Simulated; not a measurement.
Fl, configuration [Rn] 5f14 6d10 7s2 7p1 6f1 (a chosen configuration; the ground configuration is not known).

All-electron calculation, scalar-relativistic Kohn-Sham, PBE, spin-polarised, spherical densities, point nucleus; open shells are filled with parallel spins first (spin-orbit coupling, left out, can overturn this in heavy ions). Program: a radial shooting solver on a logarithmic mesh with Libxc functionals.

Energy parts (eV):
| part | energy |
|---|---|
| total | -1345213.77 |
| kinetic | 1856600.01 |
| electron-nucleus | -3655825.47 |
| Hartree | 473313.87 |
| exchange-correlation | -19302.18 |

Orbitals (lengths in bohr, moments of r in powers of bohr; r(max) is where P^2 peaks):
orbital  occ.  eigenvalue (eV)    r(max)
1s up       1        -203922.4  0.004909
1s down     1        -203922.4  0.004909
2s up       1        -41932.51   0.03273
2s down     1        -41932.50   0.03273
2p up       3        -30726.65   0.03108
2p down     3        -30726.65   0.03108
3s up       1        -11283.34   0.09544
3s down     1        -11283.33   0.09544
3p up       3        -8310.395    0.1054
3p down     3        -8310.392    0.1054
3d up       5        -6642.737   0.08759
3d down     5        -6642.734   0.08759
4s up       1        -3257.667    0.2121
4s down     1        -3257.662    0.2121
4p up       3        -2300.223    0.2407
4p down     3        -2300.218    0.2407
4d up       5        -1666.320    0.2436
4d down     5        -1666.315    0.2436
4f up       7        -1086.814    0.2049
4f down     7        -1086.809    0.2049
5s up       1        -866.3953    0.4220
5s down     1        -866.3864    0.4220
5p up       3        -547.5259    0.4890
5p down     3        -547.5179    0.4890
5d up       5        -315.1260    0.5371
5d down     5        -315.1153    0.5371
5f up       7        -103.6165    0.5883
5f down     7        -103.6013    0.5883
6s up       1        -170.2747    0.8296
6s down     1        -170.2502    0.8296
6p up       3         -82.7861     1.016
6p down     3         -82.7663     1.016
6d up       5         -22.5118     1.295
6d down     5         -22.3598     1.294
6f up       1          -0.4728     15.85
7s up       1         -21.1712     1.867
7s down     1         -20.7152     1.856
7p up       1          -7.6657     2.707
7p down     0          -6.9337     2.694

The highest occupied level is 6f up at -0.473 eV. The configuration is held as typed, so some empty levels lie below it. Summed over all electrons, <r^2> = 365.4 bohr^2, which gives a Langevin (diamagnetic) susceptibility term of -289 x 10^-6 cm^3/mol. Spin moment in Bohr magnetons: 2. The density falls to 0.001 e/bohr^3 at r = 4.28 bohr.

Timing: the calculation behind this took 0.58 s of wall time on one thread (processor not recorded).
